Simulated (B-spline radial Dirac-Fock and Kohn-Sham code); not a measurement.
**L-shell conversion coefficients of Ts against transition energy**

Level of theory: a Dirac-Hartree-Slater potential of the neutral atom with a Latter tail (no hole, which puts coefficients of high multipoles low close above an edge), finite nucleus with surface currents; a B-spline atomic structure program. Subshells within 1 keV of threshold and pair formation are left out.

| energy (keV) | E2 | E4 | E5 | M1 | M2 | M3 |
| --- | --- | --- | --- | --- | --- | --- |
| 50 | 2310 | 432000 | 2.19e+06 | 417 | 12700 | 607000 |
| 63.5 | 749 | 144000 | 916000 | 206 | 4270 | 135000 |
| 96.6 | 108 | 15800 | 111000 | 60.3 | 674 | 10800 |
| 100 | 92.3 | 13100 | 91300 | 54.5 | 581 | 8830 |
| 110 | 60.0 | 7770 | 53300 | 41.3 | 387 | 5090 |
| 159 | 11.9 | 1030 | 6260 | 14.2 | 85.0 | 667 |
| 200 | 4.51 | 298 | 1630 | 7.34 | 34.5 | 204 |
| 212 | 3.55 | 218 | 1160 | 6.22 | 27.6 | 152 |
| 240 | 2.14 | 113 | 566 | 4.36 | 17.3 | 83.2 |
| 245 | 1.97 | 102 | 503 | 4.11 | 16.0 | 75.4 |
| 267 | 1.40 | 65.1 | 308 | 3.22 | 11.7 | 50.3 |
| 276 | 1.23 | 54.9 | 255 | 2.93 | 10.4 | 43.1 |
| 292 | 0.990 | 41.1 | 186 | 2.49 | 8.45 | 33.3 |
| 371 | 0.403 | 12.5 | 49.6 | 1.26 | 3.65 | 11.6 |
| 427 | 0.244 | 6.39 | 23.5 | 0.849 | 2.27 | 6.49 |
| 492 | 0.151 | 3.32 | 11.3 | 0.569 | 1.43 | 3.69 |
| 500 | 0.143 | 3.09 | 10.4 | 0.543 | 1.35 | 3.46 |
| 529 | 0.118 | 2.40 | 7.85 | 0.464 | 1.13 | 2.79 |
| 1000 | 0.0181 | 0.182 | 0.436 | 0.0763 | 0.166 | 0.301 |
| 1740 | 0.00470 | 0.0294 | 0.0564 | 0.0153 | 0.0363 | 0.0574 |
| 2000 | 0.00343 | 0.0196 | 0.0360 | 0.0102 | 0.0252 | 0.0390 |
| 2070 | 0.00318 | 0.0178 | 0.0324 | 0.00916 | 0.0230 | 0.0355 |

Question: How fast do they fall between 1740 and 2070 keV?

Answer: As powers of the energy: E2 E^-2.25, E4 E^-2.89, E5 E^-3.20, M1 E^-2.97, M2 E^-2.64, M3 E^-2.77.

Values without a named source are computed, but for edge energies of neutral atoms, which are taken from tables.
